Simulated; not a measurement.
Input (wB97X-V/def2-TZVPD):

Input:
```yaml
crystal:
  periodic: [false, false, false]
  atoms:
    - {symbol: Ba, position_ang: [-0.00000000, -0.00000000, -0.28999881]}
    - {symbol: F, position_ang: [0.00000000, 0.00000000, 1.80443702]}
basis:
  gaussian:
    orbitals: def2-TZVPD
hamiltonian:
  xc: {name: wB97X-V}
total_charge: 1
magnetization: {spin_polarized: true, initial_magnetization: 2}
```

Output:

```
WARN dft: RAYON_NUM_THREADS=1 ignored (pool sized by the plan → 1); use --threads N
Functional definition: wB97X-V
integrals: 0.05 GiB planned
484 factors; their error is unknown
integrals: 0.08 GiB planned
136 factors; integrals over basis functions are off by at most 3.6e-5 eV
mean field: 0.41 GiB planned
mean field evaluation 1: about -3382.1573 eV, gradient 7.1e1 eV
mean field evaluation 2: about -3341.9770 eV, gradient 1.3e2 eV
mean field evaluation 4: about -3399.5978 eV, gradient 3.3e0 eV
mean field evaluation 8: about -3399.7074 eV, gradient 1.4e-1 eV
mean field evaluation 16: about -3399.7159 eV, gradient 6.1e-4 eV
mean field evaluation 32: about -3399.6676 eV, gradient 9.8e-1 eV
mean field -3399.71586305 eV, -124.9372535570 hartree, gradient 2.0e-5 eV, S^2 2.002607; 4 other end points of the search recorded, 0 dependent functions left out
reference -3399.71586588 eV, -124.9372536610 hartree; 10, 8 occupied and 70, 72 virtual orbitals, 484 factors
Total energy: -3399.71586588 eV, -124.9372536610 hartree
```
